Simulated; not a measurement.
Relaxation path of ClHOSi2 (drawn as Cl[Si]1=[SiH]O1). Calculation: PBE0/def2-TZVP, restricted.

```xyz
5

Cl     2.7846    -0.5172    -0.0331
O     -0.3740     1.5078    -0.2070
Si    -1.0383    -0.1301     0.0598
Si     0.8094     0.1768    -0.0577
H     -2.1817    -1.0373     0.2380
```
Charge 0, spin multiplicity 1.

Energy above the end point at the optimiser's evaluations (trial steps that it rejected included):

| evaluation | kcal/mol |
|---|---|
| 1 | 96.89 |
| 4 | 74.00 |
| 6 | 72.84 |
| 9 | 28.76 |
| 12 | 14.68 |
| 15 | 3.48 |
| 17 | 2.47 |
| 20 | 2.05 |
| 23 | 0.18 |
| 26 | 0.03 |
| 28 | 0.00 |
| 31 | 0.00 |

Distances along the way (Å):

| evaluation | Si3–Si4 |
|---|---|
| 1 | 1.88 |
| 7 | 2.05 |
| 13 | 2.78 |
| 19 | 3.16 |
| 25 | 3.28 |
| 31 | 3.28 |

Outcome: it rearranges (lost Si3–Si4); minimum (C1). The run left the plane of its flat start without a push: numerical noise or an electronic solution of lower symmetry broke it.
